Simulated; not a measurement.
Results of a calculation; reference values are marked as such.
Ga V, 27 electrons, occupied as [Ar] 3d8 4p1 (not the ground configuration). Level of theory: Dirac Kohn-Sham, LDA (Slater exchange, Perdew-Wang correlation), spin-unpolarised, spherical densities, point nucleus; open shells fill j = l - 1/2 first (a radial shooting solver on a logarithmic mesh with Libxc functionals).

Radial electron density D(r) = 4 pi r^2 rho(r):

```
   r/bohr * D(r) (the largest magnitude, 43.7, reaches the edge; | marks zero)
 0.003556 |   *
 0.004074 |    *
  0.00463 |     *
 0.005305 |      *
 0.006029 |        *
 0.006908 |          *
 0.007851 |            *
 0.008923 |               *
  0.01022 |                  *
  0.01162 |                      *
  0.01331 |                          *
  0.01513 |                              *
   0.0172 |                                  *
   0.0197 |                                      *
  0.02239 |                                         *
  0.02565 |                                            *
  0.02916 |                                              *
  0.03314 |                                               *
  0.03796 |                                               *
  0.04315 |                                             *
  0.04943 |                                           *
  0.05618 |                                        *
  0.06437 |                                      *
  0.07316 |                                      *
  0.08315 |                                       *
  0.09526 |                                          *
   0.1083 |                                              *
    0.124 |                                                   *
    0.141 |                                                      *
   0.1602 |                                                      *
   0.1836 |                                                   *
   0.2086 |                                             *
    0.239 |                                     *
   0.2717 |                              *
   0.3113 |                          *
   0.3538 |                         *
   0.4021 |                           *
   0.4606 |                              *
   0.5236 |                                *
   0.5998 |                              *
   0.6817 |                           *
   0.7748 |                     *
   0.8877 |               *
    1.009 |          *
    1.156 |     *
    1.314 |   *
    1.493 | *
    1.711 | *
    1.944 |*
    2.228 |*
    2.532 *
      2.9 *
    3.297 *
    3.747 *
    4.293 *
    4.879 *
    5.589 *
```

D(r) has 3 maxima, at r = 0.0342, 0.153, 0.536 bohr, and minima at 0.0720, 0.343 bohr, inside which lie 2.09, 10.93 electrons.

The calculation behind this took 0.12 s (wall time) on one thread of Intel Xeon Platinum 8559C. The host was shared, so the time is rough.
